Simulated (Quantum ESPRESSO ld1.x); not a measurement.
Values are calculated unless marked as measured or tabulated.
All-electron atom: the lawrencium ion Lr3+ in [Rn] 5f12 6d1 7p1 (not the ground configuration). Level of theory: Dirac Kohn-Sham, LDA (Slater exchange, VWN5 correlation), spin-unpolarised, spherical densities, point nucleus; open shells fill j = l - 1/2 first (ld1.x of Quantum ESPRESSO 7.5).

Unscreened Slater integrals over Kohn-Sham orbitals (cm^-1). Large and small components are both included. Empty in this configuration: 6d5/2, 7p3/2.

| integral | value |
|---|---|
| F0(7p3/2,7p3/2) | 56548 |
| F2(7p3/2,7p3/2) | 31451 |
| F0(7p3/2,7p1/2) | 60042 |
| G2(7p3/2,7p1/2) | 30372 |
| F0(7p3/2,6d5/2) | 66334 |
| F2(7p3/2,6d5/2) | 26666 |
| G1(7p3/2,6d5/2) | 13355 |
| G3(7p3/2,6d5/2) | 11047 |
| F0(7p3/2,6d3/2) | 66922 |
| F2(7p3/2,6d3/2) | 25708 |
| G1(7p3/2,6d3/2) | 11334 |
| G3(7p3/2,6d3/2) | 9777.8 |
| F0(7p3/2,5f7/2) | 73066 |
| F2(7p3/2,5f7/2) | 13110 |
| G2(7p3/2,5f7/2) | 3500.1 |
| G4(7p3/2,5f7/2) | 3168.7 |
| F0(7p1/2,7p1/2) | 64805 |
| F0(7p1/2,6d5/2) | 73855 |
| G3(7p1/2,6d5/2) | 18601 |
| F0(7p1/2,6d3/2) | 74667 |
| G1(7p1/2,6d3/2) | 22517 |
| F0(7p1/2,5f7/2) | 82573 |
| G4(7p1/2,5f7/2) | 3990.5 |
| F0(6d5/2,6d5/2) | 94290 |
| F2(6d5/2,6d5/2) | 50844 |
| F4(6d5/2,6d5/2) | 34139 |
| F0(6d5/2,6d3/2) | 96464 |
| F2(6d5/2,6d3/2) | 51863 |
| G2(6d5/2,6d3/2) | 51694 |
| G4(6d5/2,6d3/2) | 34719 |
| F0(6d5/2,5f7/2) | 116600 |
| F2(6d5/2,5f7/2) | 36001 |
| F4(6d5/2,5f7/2) | 18397 |
| G1(6d5/2,5f7/2) | 15894 |
| G3(6d5/2,5f7/2) | 13040 |
| G5(6d5/2,5f7/2) | 10153 |
| F0(6d3/2,6d3/2) | 98848 |
| F2(6d3/2,6d3/2) | 53217 |
| F0(6d3/2,5f7/2) | 121570 |
| F2(6d3/2,5f7/2) | 39473 |
| G3(6d3/2,5f7/2) | 15258 |
| G5(6d3/2,5f7/2) | 11780 |
| F0(5f7/2,5f7/2) | 209700 |
| F2(5f7/2,5f7/2) | 105070 |
| F4(5f7/2,5f7/2) | 69096 |
| F6(5f7/2,5f7/2) | 50941 |

Time and hardware: the run behind this took 0.99 s of wall time on one thread (processor not recorded).
